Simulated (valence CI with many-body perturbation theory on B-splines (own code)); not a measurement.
From CI to CI+MBPT in Og LXXVIII

Calculated by configuration interaction combined with many-body perturbation theory (CI+MBPT): five valence electrons over a frozen Dirac-Fock core [Kr], radial functions for each j: 7 s, 7 p, 8 d, 6 f, 4 g, 1 h, with the one-electron correlation potential Σ1, the two-electron term Σ2, the three-electron term Σ3, Breit, model QED; selected CI, second order for the rest (own B-spline code, finite nucleus).

The last digits are not significant, and no measured levels were compared; by estimate large intervals hold to a few tenths of a per cent, small ones and those within an open d or f shell to about a per cent. The list stops below the first excitations out of the core. Only levels of the ground parity were solved; by the run's estimate the other parity begins above the list, which can be wrong where configurations are misplaced. The start configuration was taken from a lighter ion of the sequence.

Each rung adds one term. CI alone is the Dirac-Coulomb CI over the frozen core; QED comes last and gives the full result, which names the levels. Energies are above (4d3/2^4 4d5/2) J=5/2 on the same rung, in cm⁻¹.

Levels are named by their leading jj configuration (3d3/2^4 stands for four electrons in 3d with j = 3/2), which in mixed levels can hold well under half, so a name can repeat and another be missing. Letters in brackets count levels of one name in rising energy.

| Level | CI alone | + Σ1 | + Σ2 | + Σ3 | + Breit | Full |
| --- | --- | --- | --- | --- | --- | --- |
| (4d3/2^3 4d5/2^2) J=5/2 [a] | 1569180 | 1572610 | 1577990 | 1578790 | 1556980 | 1560000 |
| (4d3/2^3 4d5/2^2) J=7/2 [a] | 1640620 | 1644060 | 1647270 | 1647180 | 1622280 | 1625290 |
| (4d3/2^3 4d5/2^2) J=11/2 | 1660470 | 1663920 | 1665040 | 1664870 | 1633350 | 1636370 |
| (4d3/2^3 4d5/2^2) J=3/2 [a] | 1648580 | 1652010 | 1656980 | 1656500 | 1635490 | 1638500 |
| (4d3/2^3 4d5/2^2) J=9/2 | 1691140 | 1694590 | 1695900 | 1695470 | 1667760 | 1670770 |
| (4d3/2^3 4d5/2^2) J=5/2 [b] | 1713070 | 1716520 | 1719140 | 1718310 | 1693680 | 1696700 |
| (4d3/2^3 4d5/2^2) J=7/2 [b] | 1737990 | 1741440 | 1742730 | 1741340 | 1716060 | 1719080 |
| (4d3/2^3 4d5/2^2) J=1/2 | 1745450 | 1748910 | 1751730 | 1750420 | 1728640 | 1731670 |
| (4d3/2^3 4d5/2^2) J=3/2 [b] | 1852830 | 1856290 | 1860450 | 1857950 | 1837770 | 1840790 |

(1) How does the ionisation energy move along the ladder, and which term matters most?

Answers

(1) CI alone 6179.4, + Σ1 6182.3, + Σ2 6186.7, + Σ3 6186.5, + Breit 6181.8, + QED 6181.7 eV. The largest step is Breit, -4.7 eV, with Σ2 about as large (4.4).

The run behind this needed 1.9 min on one thread of Intel Xeon Platinum 8375C (Ice Lake). The host was shared with other jobs, which can slow a run.
